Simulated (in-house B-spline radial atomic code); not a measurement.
Results of a calculation; reference values are marked as such.
C6 from the polarisability at imaginary frequency: Lr IV (Lr3+)

PBEsol linear response of the closed shell [Rn] 5f14, from a B-spline radial code for spherical atoms; scalar-relativistic (spin-free one-electron X2C), finite nucleus, no spin-orbit coupling; shells from n = 4 respond.

The dispersion coefficient of two like species is C6 = (3/π) ∫ α(iu)² du from 0 to ∞.

```tsv
u (hartree)	α(iu) (bohr³)
0	5.928
0.24	5.657
0.56	4.881
0.96	3.931
1.6	2.799
2.4	1.93
3.6	1.228
5.6	0.6921
8	0.412
12	0.2183
20	0.09493
40	0.03059
```

Q: Fit one oscillator, α(iu) = α(0)/(1 + u²/ω²), through u = 0.96 and estimate C6.

A: From α(0)/α(iu) − 1 = 5.928/3.931 − 1 = 0.5080, ω = u/√0.5080 = 1.3469 hartree (36.7 eV). London's formula gives C6 = (3/4) α(0)² ω = 0.75 × 5.928² × 1.3469 = 35.5 hartree·bohr⁶, and the oscillator holds f = α(0) ω² = 10.75 electrons, of a sum of oscillator strengths of 81.2.

Q: How does that compare with the full integral?

A: The program's quadrature over all excitations gives C6 = 40.43, so the single oscillator is off by -12.2 %. At the last point the fit gives α = 0.00671 against 0.0306: higher excitations, and deeper shells where there are any, keep the true curve higher at large u.

The run behind this needed 4.2 s of wall time on one thread of Intel Xeon 6975P-C (Granite Rapids). The host was shared, so the time is rough.
